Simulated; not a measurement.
The numbers below are computed, except where a source is named.
All-electron atom: Np19+ in [Xe] 4f14 5d6 (the NIST ground configuration).

Code: a radial shooting solver on a logarithmic mesh with Libxc functionals. Model: Dirac Kohn-Sham, PBE, spin-unpolarised, spherical densities, finite nucleus; open shells fill j = l - 1/2 first; Fermi nuclear charge, rms radius 5.7436 fm.

Energy parts (eV):
part                       energy
total                  -782080.42
kinetic                 962627.33
electron-nucleus      -1993085.88
Hartree                 261246.71
exchange-correlation    -12868.58

Orbitals (lengths in bohr, moments of r in powers of bohr; r(90%) holds 90 % of the orbital's charge):
orbital	occ.	eigenvalue (eV)	<1/r>	r(90%)
1s1/2	2	-119135.5	124.8	0.0249
2s1/2	2	-22667.93	31.65	0.0881
2p1/2	2	-21904.29	31.64	0.0762
2p3/2	4	-17865.29	23.08	0.0899
3s1/2	2	-6037.074	11.51	0.214
3p1/2	2	-5684.494	11.43	0.206
3p3/2	4	-4750.544	9.163	0.231
3d3/2	4	-4185.823	9.066	0.207
3d5/2	6	-3997.309	8.614	0.214
4s1/2	2	-1835.261	4.946	0.450
4p1/2	2	-1674.704	4.841	0.452
4p3/2	4	-1428.555	4.064	0.503
4d3/2	4	-1171.154	3.888	0.509
4d5/2	6	-1125.820	3.730	0.524
4f5/2	6	-787.6211	3.475	0.527
4f7/2	8	-775.5812	3.416	0.534
5s1/2	2	-692.8538	2.266	0.893
5p1/2	2	-627.9213	2.169	0.926
5p3/2	4	-563.0669	1.900	1.01
5d3/2	4	-463.6274	1.734	1.10
5d5/2	2	-452.6636	1.682	1.13

The highest occupied level is 5d5/2 at -452.66 eV. The density falls to 0.001 e/bohr^3 at r = 1.80 bohr.

Run time: the calculation behind this took 0.16 s on one thread (processor not recorded).
